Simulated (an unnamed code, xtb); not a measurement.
**C6H6F2: which of two isomers lies lower**

We compare a, `FC1=CC=C[C@@H](F)C1`, a singlet, with b, `FC1=C[C@@H](F)CC=C1`, a singlet. Both are isolated molecules in the gas phase, relaxed with B3LYP/def2-SVP; the shapes shown needn't be the lowest conformers.

a (Å):

```
atom    x (Å)    y (Å)    z (Å)
   C  -1.0407   0.8986   0.3022
   C  -0.5007  -0.1687   0.9104
   C   0.7869  -0.0144   1.5855
   C   1.5262   1.1081   1.4820
   C   1.0938   2.2262   0.5727
   C  -0.4180   2.2566   0.3369
   F  -2.2265   0.8347  -0.3157
   F   1.7389   2.0659  -0.6630
   H  -1.0206  -1.1282   0.9081
   H   1.1487  -0.8536   2.1865
   H   2.5011   1.1883   1.9686
   H   1.4198   3.2051   0.9615
   H  -0.6215   2.7962  -0.6015
   H  -0.9002   2.8363   1.1477
```

b (Å):

```xyz
14

C    -1.2171    0.8618    0.5641
C    -0.7925    1.2984    1.7615
C     0.6805    1.4803    1.9861
C     1.4517    1.7801    0.6996
C     0.9397    1.0627   -0.5175
C    -0.3400    0.6548   -0.5829
F    -2.5116    0.5896    0.3482
F     1.1959    0.3061    2.5596
H    -1.4914    1.3991    2.5939
H     0.8675    2.2809    2.7207
H     2.5160    1.5588    0.8797
H     1.3953    2.8695    0.5041
H     1.6112    0.9282   -1.3701
H    -0.7628    0.1730   -1.4673
```

Quicker runs give these differences E(b) − E(a): GFN2-xTB +0.021 eV; HF/STO-3G +0.049 eV (at GFN2-xTB geometries); r2SCAN-D4/def2-SVP +0.012 eV (at GFN2-xTB geometries).

Q: Estimate E(b) − E(a) at the level CCSD(T)/def2-SVP + ΔMP2/def2-TZVPP.

A: Too close to call at this level: CCSD(T)/def2-SVP + ΔMP2/def2-TZVPP gives E(b) − E(a) = −0.002 eV.

Level by level:

```json
{"level": "GFN2-xTB", "geometry": "GFN2-xTB", "E(b) − E(a) (eV)": "+0.021", "departure from the last row (eV)": "+0.023", "job, with rough time for the two": "optimisation"}
{"level": "HF/STO-3G", "geometry": "GFN2-xTB", "E(b) − E(a) (eV)": "+0.049", "departure from the last row (eV)": "+0.051", "job, with rough time for the two": "single point, 2.5 s"}
{"level": "r2SCAN-D4/def2-SVP", "geometry": "GFN2-xTB", "E(b) − E(a) (eV)": "+0.012", "departure from the last row (eV)": "+0.014", "job, with rough time for the two": "single point, 16 s"}
{"level": "B3LYP/def2-SVP", "geometry": "B3LYP/def2-SVP", "E(b) − E(a) (eV)": "+0.011", "departure from the last row (eV)": "+0.014", "job, with rough time for the two": "optimisation, 3 min"}
{"level": "HF/def2-SVP", "geometry": "B3LYP/def2-SVP", "E(b) − E(a) (eV)": "−0.007", "departure from the last row (eV)": "−0.005", "job, with rough time for the two": "part of the CCSD(T) run"}
{"level": "MP2/def2-SVP", "geometry": "B3LYP/def2-SVP", "E(b) − E(a) (eV)": "+0.004", "departure from the last row (eV)": "+0.006", "job, with rough time for the two": "part of the CCSD(T) run"}
{"level": "CCSD(T)/def2-SVP", "geometry": "B3LYP/def2-SVP", "E(b) − E(a) (eV)": "+0.001", "departure from the last row (eV)": "+0.003", "job, with rough time for the two": "single point"}
{"level": "CCSD(T)/def2-SVP + ΔMP2/def2-TZVPP", "geometry": "B3LYP/def2-SVP", "E(b) − E(a) (eV)": "−0.002", "departure from the last row (eV)": "", "job, with rough time for the two": "single point, 6.1 min"}
```

As drawn, both hold the same kinds of bond in the same numbers.

The largest departure from CCSD(T)/def2-SVP + ΔMP2/def2-TZVPP is that of HF/STO-3G, 0.051 eV. The last row adds to CCSD(T) the change of the MP2 difference between the two basis sets, here −0.003 eV.

With thermal terms from frequencies at re-optimised GFN2-xTB minima (ideal gas, soft modes damped towards free rotors, one conformer each, 298.15 K, 1 atm): on the last row, ΔE + ΔZPE = −0.005, ΔH = −0.005, ΔG = −0.004 eV.

The correlated steps freeze 8 core orbitals. Programs: unnamed code, xtb 6.7.1; the last row on 2 threads of AMD EPYC (Zen 3) on a shared host.
